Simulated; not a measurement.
The beryllium ion Be2+, 2 electrons, occupied as [He] (the NIST ground configuration). Method: scalar-relativistic Kohn-Sham, SCAN, spin-polarised, spherical densities, finite nucleus; meta-GGA in the generalised Kohn-Sham scheme; Fermi nuclear charge, rms radius 2.519 fm; computed with a radial shooting solver on a logarithmic mesh with Libxc functionals.

Radial electron density D(r) = 4 pi r^2 rho(r):

```
   r/bohr * D(r) (the largest magnitude, 3.88, reaches the edge; | marks zero)
  0.02002 | *
  0.02169 | *
   0.0233 |  *
  0.02525 |  *
  0.02735 |   *
  0.02963 |   *
  0.03184 |    *
  0.03449 |     *
  0.03736 |     *
  0.04015 |      *
  0.04349 |       *
  0.04712 |        *
  0.05063 |          *
  0.05485 |           *
  0.05942 |             *
  0.06386 |              *
  0.06917 |                *
  0.07494 |                  *
  0.08053 |                    *
  0.08724 |                      *
   0.0945 |                         *
   0.1016 |                           *
     0.11 |                              *
   0.1192 |                                 *
   0.1281 |                                    *
   0.1387 |                                       *
   0.1503 |                                          *
   0.1628 |                                            *
    0.175 |                                               *
   0.1895 |                                                 *
   0.2053 |                                                   *
   0.2207 |                                                    *
    0.239 |                                                     *
    0.259 |                                                      *
   0.2783 |                                                      *
   0.3015 |                                                     *
   0.3266 |                                                    *
   0.3509 |                                                  *
   0.3802 |                                               *
   0.4118 |                                            *
   0.4426 |                                        *
   0.4794 |                                    *
   0.5194 |                                *
   0.5582 |                            *
   0.6046 |                       *
    0.655 |                   *
   0.7039 |               *
   0.7625 |            *
    0.826 |        *
   0.8948 |      *
   0.9616 |    *
    1.042 |  *
    1.128 | *
    1.213 |*
    1.314 |*
    1.423 *
    1.529 *
    1.657 *
```

D(r) has 1 maximum, at r = 0.265 bohr.

The run behind this needed 0.04 s on one thread (processor not recorded).
